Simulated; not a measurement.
Ho VI, configuration [Kr] 4d10 4f9 5s2 5p5.

Calculated with a radial shooting solver on a logarithmic mesh with Libxc functionals: Dirac Kohn-Sham, PBE, spin-unpolarised, spherical densities, point nucleus; open shells are shared between the two j in proportion to 2j + 1.

Energy parts (hartree):
part                       energy
total                 -12622.3105
kinetic                13892.1768
electron-nucleus      -31019.2014
Hartree                 4773.9887
exchange-correlation    -269.2746

Orbitals (lengths in bohr, moments of r in powers of bohr):
orbital	occ.	eigenvalue (hartree)	<r>	small-component weight
1s1/2	2	-2039.908	0.02074	6.28e-02
2s1/2	2	-343.2361	0.08753	1.40e-02
2p1/2	2	-326.7764	0.07290	1.40e-02
2p3/2	4	-295.2857	0.08007	1.29e-02
3s1/2	2	-78.76812	0.2294	4.48e-03
3p1/2	2	-71.57434	0.2191	4.42e-03
3p3/2	4	-64.99771	0.2327	4.11e-03
3d3/2	4	-52.67665	0.2054	3.99e-03
3d5/2	6	-51.24033	0.2096	3.90e-03
4s1/2	2	-17.69338	0.5176	1.44e-03
4p1/2	2	-14.83421	0.5270	1.36e-03
4p3/2	4	-13.34847	0.5574	1.25e-03
4d3/2	4	-8.63891	0.5855	1.08e-03
4d5/2	6	-8.36716	0.5961	1.04e-03
4f5/2	3.85714	-2.68871	0.7291	6.82e-04
4f7/2	5.14286	-2.64705	0.7377	6.70e-04
5s1/2	2	-4.15580	1.210	3.33e-04
5p1/2	1.66667	-3.31288	1.320	2.80e-04
5p3/2	3.33333	-3.07842	1.395	2.53e-04

The highest occupied level is 4f7/2 at -72.030 eV. Summed over all electrons, <r^2> = 27.67 bohr^2, which gives a Langevin (diamagnetic) susceptibility term of -21.9 x 10^-6 cm^3/mol. For comparison, the ionisation energy in NIST's Atomic Spectra Database is 95 eV (theoretical). In exact Kohn-Sham theory the highest level is minus the ionisation energy, but local and semilocal functionals leave it too shallow, through self-interaction and a potential that decays too fast; potentials with the right tail come closer. The density falls to 0.001 e/bohr^3 at r = 2.89 bohr.

Beside tabulated values, note that spin-unpolarised runs miss the spin-polarisation part of the exchange energy of open shells.

Run time: the run behind this took 0.17 s of wall time on one thread (processor not recorded).
